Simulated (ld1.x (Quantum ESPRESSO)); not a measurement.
Building the ultrasoft potential for thulium (Tm) (PBE, scalar-relativistic).

- Element: Tm
- Generator: ld1.x (Quantum ESPRESSO) 7.5
- Type: ultrasoft
- Functional: PBE
- Relativity: scalar-relativistic
- Frozen core: [Kr] 4d10
- Valence charge: 23
- Reference configuration: 4f12 5s2 5p6 5d0 6s0 6p0 (charge +3)
- Partial waves: 5s (bound): rcut 1.85, rcutus 2.00 bohr; 6s (bound, empty): rcut 1.85, rcutus 2.00 bohr; 5p (bound): rcut 1.80, rcutus 2.30 bohr; 6p (bound, empty): rcut 1.80, rcutus 2.30 bohr; 5d (bound, empty): rcut 2.30, rcutus 2.85 bohr; 5d channel at 3.25 Ry: rcut 2.30, rcutus 2.85 bohr; 4f (bound): rcut 1.10, rcutus 1.40 bohr; 4f channel at -1.45 Ry: rcut 1.10, rcutus 1.40 bohr
- Local potential: all-electron potential smoothed inside 1.25 bohr (lloc = -1)
- Core correction: Bessel-smoothed model core inside 1.25 bohr
- Augmentation charge: PSQ, inside the norm-conserving radii

Problem. Does the generator finish with these settings?

Solution. Yes, a potential is produced and its reference levels are reproduced.

Problem. What does a ghost test show?

Solution. Ghost state, extra bound levels that the all-electron valence spectrum of the same l lacks: s at -76.9 eV (p not tested). A true bound ghost makes a file unfit for plane-wave use.

Problem. Is the overlap operator S = 1 + Σ q|β⟩⟨β| positive definite (Bessel basis up to 400 Ry)?

Solution. No: its lowest eigenvalue is -0.270, in the p channel, so the generalised eigenproblem breaks down once the basis is large enough.

Test run stopped at test 1 of 7 (negative rho).

Its overlap operator is not positive definite in a basis up to 400 Ry (lowest eigenvalue p -0.27), so the file is unfit for use: the generalised eigenproblem breaks down once the basis is large enough, and its test numbers describe a broken file.

The run behind this took 1.9 s of wall time on one thread (processor not recorded).
